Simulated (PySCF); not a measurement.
Settings: PySCF, density fitting, no solvent, no relativity; the PBE0-D3(BJ)/def2-SVP geometry of a molecule is the same in every run. Shieldings use GIAOs. All basis functions are spherical. Basis functions per molecule: 138–186 in pcSseg-1, 102–132 in 6-31G*.

Mean 13C shielding (ppm):

```
              molecule  PBE0/pcSseg-1  PBE0/6-31G*
           C=CCOC(C)=O           77.8         96.7
            O=C1CCOCC1           96.7        113.0
[SiH3][SiH]([SiH3])CCl          153.1        166.3
            CCc1ccccc1           75.3         94.3
          COC(=O)C1CC1          130.8        144.5
           C=CC(=O)OCC           79.7         98.3
         OCC(Cl)(Cl)Cl           82.5            ?
```

Question: Predict the missing value of `OCC(Cl)(Cl)Cl` from the other molecules.

Answer: The basis change moves the other 6 molecules by +16.6 ppm on average (standard deviation 2.6), which puts `OCC(Cl)(Cl)Cl` at 82.5 + 16.6 = 99.1 ppm. A straight line through the pairs, y = 0.920x + 24.77, gives 100.7 ppm. The run gave 99.5 ppm: the mean change misses by 0.4, the line by 1.2 ppm.

Question: Which of the two rules would one have trusted beforehand?

Answer: Leaving out each listed molecule in turn and predicting it from the rest, the mean change misses by 2.66 ppm on average and the line by 0.80; so the fitted line, and for `OCC(Cl)(Cl)Cl` it wasn't the closer one.

Question: Is the change the same for all, and does it alter the order of the molecules?

Answer: Among the 6 molecules with both values given it runs from +13.2 ppm for `[SiH3][SiH]([SiH3])CCl` to +19.0 ppm for `CCc1ccccc1`; `OCC(Cl)(Cl)Cl` moves by +17.0 ppm, inside this range. The change is of one sign for all of them. No pair among the 6 changes order.

The figures describe these molecules alone; neither level is taken as the truth.

Wall times with 9 to 18 atoms in the input: PBE0/6-31G* NMR shielding (7 runs), 7.2 to 32 s each; PBE0/pcSseg-1 NMR shielding (7 runs), 12 to 22 s each. They ran on one thread (processor not recorded). The times give a sense of scale, and aren't a controlled comparison.
